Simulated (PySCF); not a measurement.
Ranking problems on computed properties.

Each SMILES stands for a single optimised conformer of the isolated species, non-relativistic unless stated; the electronic structure was computed with PySCF and density fitting.

Dipoles, sizes and rotational constants follow the conformer. The torsions of the flexible species, by atom-mapped SMILES:
- `[N:1]#[C:2][C@:3]1([O:4][CH:5]([F:6])[F:7])[CH2:8][CH2:9][O:10]1`: C2–C3–O4–C5 70°, C3–O4–C5–F6 151°
- `[CH3:1][C:2]#[C:3][SiH2:4][PH2:5]`: H–P5–Si4–C3 46°, H–P5–Si4–C3 -46°
- `[CH:1]#[C:2][C:3]1=[C:4]([C:5](=[O:6])[OH:7])[CH2:8]1`: C3–C4–C5–O6 0°, H–O7–C5–C4 180°
- `[CH3:1][O+:2]([CH3:3])[CH2:4][S:5](=[O:6])(=[O:7])[O-:8]`: C1–O2–C4–S5 62°, O2–C4–S5–O6 180°
- `[CH2:1]=[C:2]([CH2:3][SiH3:4])[C:5]([F:6])[CH:7]([F:8])[F:9]`: C1–C2–C3–Si4 95°, C1–C2–C5–F6 180°, C2–C5–C7–F8 -58°
- `[CH3:1]/[CH:2]=[C:3]\[Si@@H:4]([CH2:5][F:6])[CH:7]([F:8])[F:9]`: C2–C3–Si4–C5 91°, C3–Si4–C5–F6 -65°, C3–Si4–C7–F8 78°
- `[O:1]=[CH:2][SiH:3][O:4][SiH3:5]`: O1–C2–Si3–O4 -178°
- `[CH2:1]=[C:2]([S+:3][CH3:4])[C:5]([F:6])([F:7])[F:8]`: C1–C2–S3–C4 179°, C1–C2–C5–F6 0°

The conformers of `C=NC1OCCO1` and `F[C@@H]1[SiH]CCC[C@@H]1S` [doublet state] aren't listed.

Problem. Rank by lowest singlet excitation, highest first (TDDFT PBE0/def2-SVPD at GFN2-xTB geometries).
A. `CC#C[SiH2]P`
B. `N#C[C@]1(OC(F)F)CCO1`
C. `C1(CC=1C(O)=O)C#C`
D. `C=NC1OCCO1`

Solution. B (7.00 eV), A (5.87 eV), D (4.71 eV), C (3.91 eV).

Problem. Rank by dipole moment, highest first (PBE0/def2-SVPD at GFN2-xTB geometries).
A. `N#C[C@]1(OC(F)F)CCO1`
B. `C#CC1=C(C(=O)O)C1`
C. `C[O+](C)CS([O-])(=O)=O`
D. `CC#C[SiH2]P`

Solution. C (9.65 D), A (4.95 D), D (2.18 D), B (1.70 D).

Problem. Give the two extremes of that set in atomic units.

Solution. `C#CC1=C(C(=O)O)C1`: 0.67 au; `C[O+](C)CS(=O)(=O)[O-]`: 3.80 au.

Problem. Rank by lowest triplet excitation (Tamm–Dancoff), lowest first (TDA PBE0/def2-SVPD at GFN2-xTB geometries).
A. `C[O+](C)CS(=O)(=O)[O-]`
B. `CC#C[SiH2]P`
C. `C=NC1OCCO1`
D. `C#CC1=C(C(=O)O)C1`
E. `N#C[C@]1(OC(F)F)CCO1`

Solution. D (2.50 eV), C (3.96 eV), B (4.80 eV), A (5.86 eV), E (6.12 eV).

Problem. Give the two extremes of that set in kJ/mol.

Solution. `C#CC1=C(C(=O)O)C1`: 242 kJ/mol; `N#C[C@]1(OC(F)F)CCO1`: 591 kJ/mol.

Problem. Rank by smallest rotational constant, lowest first (GFN2-xTB).
A. `N#CC1=C(F)P=CS1`
B. `C[O+](C)CS(=O)(=O)[O-]`
C. `C/C=[C]\[Si@@H](CF)C(F)F` [radical]
D. `CC#C[SiH2]P`
E. `F[C](C(F)F)C(=C)C[SiH3]` [radical]

Solution. C (0.571 GHz), E (0.714 GHz), A (0.869 GHz), D (1.038 GHz), B (1.292 GHz).

Problem. Give the two extremes of that set in cm⁻¹.

Solution. `C/C=[C]\[Si@@H](CF)C(F)F` [doublet state]: 0.0190 cm⁻¹; `C[O+](C)CS(=O)(=O)[O-]`: 0.0431 cm⁻¹.

Problem. Rank by isotropic g value, lowest first (unrestricted B3LYP/pcH-1, mean-field spin–orbit at GFN2-xTB geometries).
A. `C(=[C]/[Si@@H](CF)C(F)F)/C` [radical]
B. `F[C@@H]1[SiH]CCC[C@@H]1S` [radical]
C. `[SiH2]C(Cl)Cl` [radical]
D. `C=C([S+]C)C(F)(F)F` [radical]
E. `O=C[SiH]O[SiH3]` [radical]

Solution. C (2.00177), A (2.00223), B (2.00311), E (2.00370), D (2.01131).

Problem. Give the two extremes of that set as shifts from the free-electron value 2.002319.

Solution. `[SiH2]C(Cl)Cl` [doublet state]: -550 ppm; `C=C([S+]C)C(F)(F)F` [charge +1 and doublet state]: +8990 ppm.

Problem. Rank by static isotropic polarisability, lowest first (PBE0/def2-SVPD at GFN2-xTB geometries).
A. `C=NC1OCCO1`
B. `[C@@]1(OC(F)F)(CCO1)C#N`
C. `C[O+](C)CS(=O)(=O)[O-]`
D. `C#CC1=C(C(=O)O)C1`
E. `[SiH2](C#CC)P`

Solution. A (60.2 au), B (69.2 au), C (71.1 au), D (83.7 au), E (92.1 au).

Problem. By how much do the two ends of that ranking differ?

Solution. By 31.9 au, between `CC#C[SiH2]P` and `C=NC1OCCO1`.

Time and hardware: 12 timed runs behind this (inputs of 7 to 18 atoms) needed 12 s to 3.4 min of wall time each (median 47 s), on one thread of various Arm Neoverse and Intel Xeon processors (where recorded). For example: TDDFT PBE0/def2-SVPD (5 runs, 12 to 16 atoms), 12 to 50 s each; TDDFT B3LYP/def2-SVPD (9 atoms), 75 s. This isn't a like-for-like benchmark. Some hosts were shared with other jobs.
